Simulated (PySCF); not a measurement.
**Spinor energies of Pu⁷¹⁺ (plutonium, charge +71)**

Start: [Ar] 3d5; 3d3/2 filled at m_j = -3/2, -1/2, +1/2, +3/2; 3d5/2 filled at m_j = +5/2. Calculated with PySCF 2.14 in an even-tempered Gaussian basis (15 s from 26 bohr⁻², ratio 2.8; 13 p from 34 bohr⁻², ratio 2.8; 8 d from 34 bohr⁻², ratio 2.8; 3 f from 110 bohr⁻², ratio 3): generalised Hartree-Fock with the X2C-1e Hamiltonian and a Gaussian nucleus; one run each with spin-orbit coupling (SO) switched off, then screened by Boettger's factors.

```
spinor shell  electrons  ε, spin-free (eV)  ε, screened SO (eV)  weight of nominal j (screened SO)  rms radius, screened SO (bohr)
       1s1/2          2          -128084.8            -127984.6                              1.000                          0.0148
       2s1/2          2           -28640.5             -28603.2                              1.000                          0.0596
       2p1/2          2           -24627.6             -27820.0                              1.000                          0.0498
       2p3/2          4           -24627.6             -23492.4                              1.000                          0.0593
       3s1/2          2           -10828.9             -10817.1                              1.000                           0.148
       3p1/2          2            -9673.2             -10506.8                              1.000                           0.140
       3p3/2          4            -9673.2              -9366.2                              1.000                           0.158
       3d3/2          4            -8846.7              -8954.9                              0.999                           0.134
       3d5/2          1            -8846.7              -8721.9                              1.000                           0.138
```

| quantity | spin-free | screened SO |
| --- | --- | --- |
| E (hartree) | -24064.34858 | -24172.59889 |
| M_J | 5/2 | 5/2 |
| ⟨J²⟩ | 8.750 | 8.752 |
| ⟨L²⟩ | 0.000 | 7.303 |
| ⟨S²⟩ | 8.750 | 2.658 |

Each row is a mean over spinors that exchange with the open shell spreads.

Breit and QED terms are absent; they matter most for the inner s and p1/2 levels.

Densities and radii are taken from the X2C orbitals without a picture-change correction, which distorts them close to the nucleus.

Without spin-orbit coupling the j labels of p, d and f shells carry no meaning; the spin-free column gives the mean over the occupied spinors of each nl shell.

Time and hardware: of two timed runs behind this, the shorter needed 4.3 s of wall time and the longer 11 s, on one thread of Arm Neoverse V2. The hosts were shared with other jobs. Work shared with other runs, such as the integrals, isn't counted.
